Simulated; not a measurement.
A set of 12 reactions (hydrogenolysis), with CCSD(T)/CBS values in kJ/mol:

```json
{"reaction": "`CC(C)(C)[O][Ge][Cl]` + H₂ → `CC(C)[O][Ge][Cl]` + CH₄", "ΔE": "-49.9"}
{"reaction": "`COC1(F)C=C1` + H₂ → `FC1C=C1` + CH₃OH", "ΔE": "-58.8"}
{"reaction": "`[Au][Au]` + H₂ → `[AuH]` + `[AuH]`", "ΔE": "51.8"}
{"reaction": "`C[N](C)[Sn]([F])([F])[F]` + H₂ → `[F][SnH]([F])[F]` + `CNC`", "ΔE": "-12.9"}
{"reaction": "`O[SiH]1[NH][GeH2]1` + H₂ → `[NH]1[SiH2][GeH2]1` + H₂O", "ΔE": "84.3"}
{"reaction": "`C[Si](F)(F)CO` + H₂ → `C[SiH](F)F` + CH₃OH", "ΔE": "-28.5"}
{"reaction": "`OB([SiH3])N[SiH3]` + H₂ → `[SiH3]BN[SiH3]` + H₂O", "ΔE": "98.6"}
{"reaction": "`CC(=O)O[SiH2]F` + H₂ → `CC(=O)O[SiH3]` + H–F", "ΔE": "125.6"}
{"reaction": "`[SH][GaH][SH]` + H₂ → `[SH][GaH2]` + H₂S", "ΔE": "76.9"}
{"reaction": "`[F][Al]1[CH2][SiH2][CH2]1` + H₂ → `[CH2]1[AlH][CH2][SiH2]1` + H–F", "ΔE": "173.6"}
{"reaction": "`CB(F)[SiH2]F` + H₂ → `CB(F)[SiH3]` + H–F", "ΔE": "102.7"}
{"reaction": "`CBSCN` + H₂ → `BSCN` + CH₄", "ΔE": "-9.5"}
```

Gas-phase electronic energies from the program, PBE0-D4/def2-TZVP geometries. CCSD(T)/CBS is the MP2 limit (def2-TZVPP, def2-QZVPP) plus CCSD(T) − MP2 in def2-TZVPP, frozen cores. This one scheme is used for every species. Functionals use def2-TZVPP. B3LYP here is the variant with VWN-RPA as its local correlation; programs differ in this. def2 core potentials past Kr. For Au, Ga, Ge, Sn outer-core shells are correlated without core-valence functions, which leaves a few kJ/mol of doubt a bond. Scalar relativity is left out up to krypton. Each species was taken in one conformer, which may not be the lowest.

**Question.** Give the mean, mean absolute and largest difference (level minus CCSD(T)/CBS, kJ/mol) for: B3LYP-D4, ωB97X-V, ωB97M-V, B2PLYP, r2SCAN, B3LYP, HF/def2-TZVPP, MP2/def2-TZVPP, CCSD(T)/def2-TZVPP, HF/def2-QZVPP, SCS-MP2/def2-QZVPP, HF/CBS(def2), MP2/CBS(def2), CCSD/CBS(def2). (Estimate.)

**Answer.** The calculation gave: 
```tsv
level	mean	mean absolute	largest
B3LYP-D4	1.5	4.8	12.0
ωB97X-V	0.1	4.3	-12.2
ωB97M-V	1.1	4.9	-13.2
B2PLYP	-1.1	6.2	-13.5
r2SCAN	2.8	7.1	11.1
B3LYP	-5.4	8.4	-24.4
HF/def2-TZVPP	-10.5	18.4	43.0
MP2/def2-TZVPP	5.1	5.1	16.5
CCSD(T)/def2-TZVPP	-1.4	2.2	-5.4
HF/def2-QZVPP	-10.2	18.9	44.1
SCS-MP2/def2-QZVPP	1.9	3.9	15.4
HF/CBS(def2)	-10.2	19.0	44.2
MP2/CBS(def2)	6.5	6.5	20.8
CCSD/CBS(def2)	-3.5	3.6	-7.4
```

The largest T1 diagnostic in the set is 0.027, for `[AuH]` (customary mark 0.02).

CCSD(T)/CBS is a level of theory with its own doubt, and the functionals carry their triple-zeta basis error, so these figures describe this set and don't rank the functionals.

Wall times of runs on species here (2 to 16 atoms): PBE0-D4/def2-TZVPP single point (31 runs), 0.05 to 10 s each on 2 to 4 threads, plus one NVIDIA H100 GPU for 3 of the runs; CCSD(T)/def2-QZVPP single point (9 runs), 0.15 to 87 s each on 2 threads, plus one NVIDIA H100 GPU for 2 of the runs; MP2/def2-QZVPP single point (22 runs), 4.8 to 56 s each on 2 to 4 threads, plus one NVIDIA H100 GPU for 3 of the runs; PBE0-D4/def2-TZVP vibrational analysis (23 runs), 0.15 s to 4.9 min each on 2 to 4 threads, plus one NVIDIA H100 GPU for 2 of the runs. They ran on various AMD EPYC, Arm Neoverse and Intel Xeon processors (where recorded). Some hosts and some GPUs were shared with other jobs. The program was a development build.
